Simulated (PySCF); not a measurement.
**Vertical ionisation of several complexes**

Computed with PySCF 2.14.0, PBE0, def2-SVP on the ligands and scalar-relativistic core potentials on the metal (def2; Stuttgart 1997 for actinides; CRENBL for Ra), no spin-orbit coupling, vacuum. One electron is taken off at the relaxed geometry; the lower of the one or two spin states computed is given. Charges are Mulliken's.

| compound | state | point group | M–first ligand (Å) | ionisation energy (eV) | −ε(HOMO) (eV) | state after | change of charge on M (e) | spin on M after (e) |
| --- | --- | --- | --- | --- | --- | --- | --- | --- |
| [Y(H2O)4]3+ | singlet | S4 | 2.245 | 26.51 | 24.53 | doublet | 0.13 | -0.06 |
| [Bi(H2O)4]3+ | singlet | S4 | 2.342 | 26.14 | 24.18 | doublet | 0.12 | -0.07 |
| [Tl(HCN)]3+ | singlet | C∞v | 2.054 | 32.23 | 29.61 | doublet | 0.35 | -0.05 |
| [La(NH3)]3+ | singlet | C3v | 2.478 | 29.47 | 26.64 | doublet | 0.33 | 0.10 |
| [La(PH3)]3+ | singlet | C3v | 3.053 | 25.77 | 23.39 | doublet | 0.39 | 0.21 |

Task: What follows for compound [Lr(CO)]3+, state singlet, point group C∞v, M–first ligand (Å) 2.477?

Result: ionisation energy (eV): 32.74, −ε(HOMO) (eV): 29.50, state after: doublet, change of charge on M (e): 0.21, spin on M after (e): -0.01.

One start shape was tried for each compound. Distances are means of the shortest metal–ligand contacts. Open shells may have lower solutions than those found. Not shown here to be minima: [Y(H2O)4]3+, [Bi(H2O)4]3+.

Run times: 20 timed runs behind this (inputs of 3 to 13 atoms) needed 2.7 s to 3.2 min of wall time each (median 25 s), on 2 threads of various Arm Neoverse and Intel Xeon processors. The hosts were shared with other jobs, which can slow a run.
